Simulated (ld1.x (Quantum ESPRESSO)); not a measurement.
**Cm (Z = 96): excitation energies, all-electron against TM semilocal**

| Property | Result |
| --- | --- |
| Element | Cm |
| Generator | ld1.x (Quantum ESPRESSO) 7.5 |
| Type | norm-conserving Troullier–Martins (semilocal form) |
| Functional | PBEsol |
| Relativity | scalar-relativistic |
| Frozen core | [Xe] 4f14 |
| Valence charge | 28 |
| Reference configuration | 5d10 5f7 6s2 6p6 6d1 7s2 7p0 |
| Partial waves | 6s (bound): rc 1.70 bohr; 5d (bound): rc 1.35 bohr; 5f (bound): rc 1.10 bohr; 6p (bound): rc 2.55 bohr |
| Local potential | the p channel |
| Core correction | a·sin(br)/r model core inside 0.90 bohr |

Occupied shells without a wave of their own: 6d, 7s. They enter only through the test configuration that unscreens the potential, and ld1.x also counts them in the model core charge.

Energies are relative to the spin-unpolarised reference configuration 5d10 5f7 6s2 6p6 6d1 7s2 7p0; without spin polarisation the order of configurations can differ from experiment. Not all tests gave a result: 2 of 7 tests not solved or not reliable. Left out of the table: 5d10 5f7 6s2 6p6 6d0 7s2 7p1 (solver errors, printed error -39.4 eV); 5d10 5f7 6s2 6p6 6d1 7s0 7p1 (solver errors, printed error -3.6 eV).

ld1.x takes every shell without a wave as core, so the model core holds the 6d, 7s electrons as well and exchange and correlation see them twice. This cancels in the reference configuration, but the file is broken for other ones, and its errors say nothing about a proper core correction.

```json
{"valence configuration": "5d10 5f7 6s2 6p6 6d1 7s1 7p0", "charge": "+1", "ΔE all-electron (eV)": "7.178", "error AE − PS (meV)": "-494"}
{"valence configuration": "5d10 5f7 6s2 6p6 6d1 7s0 7p0", "charge": "+2", "ΔE all-electron (eV)": "19.984", "error AE − PS (meV)": "-1559"}
{"valence configuration": "5d10 5f7 6s2 6p6 6d0 7s0 7p0", "charge": "+3", "ΔE all-electron (eV)": "38.690", "error AE − PS (meV)": "-2704"}
{"valence configuration": "5d10 5f8 6s2 6p6 6d0 7s1 7p0", "charge": "+1", "ΔE all-electron (eV)": "3.046", "error AE − PS (meV)": "-658"}
{"valence configuration": "5d10 5f6 6s2 6p6 6d1 7s2 7p0", "charge": "+1", "ΔE all-electron (eV)": "12.581", "error AE − PS (meV)": "+110"}
```

Levels in the configuration 5d10 5f8 6s2 6p6 6d0 7s1 7p0:

```
level  all-electron (eV)  pseudo (eV)
   5d           -122.636     -123.340
   5f             -9.501      -10.107
   6s            -59.177      -59.738
   6p            -29.818      -30.265
   7s             -9.138       -9.965
```

These tests converged, but a pseudo level misses the all-electron one widely, so the file describes the atom poorly there or has found another state: 5d10 5f7 6s2 6p6 6d0 7s0 7p0: empty 7p by 11.5 eV.

Time and hardware: the run behind this took 2.7 s of wall time on one thread (processor not recorded).
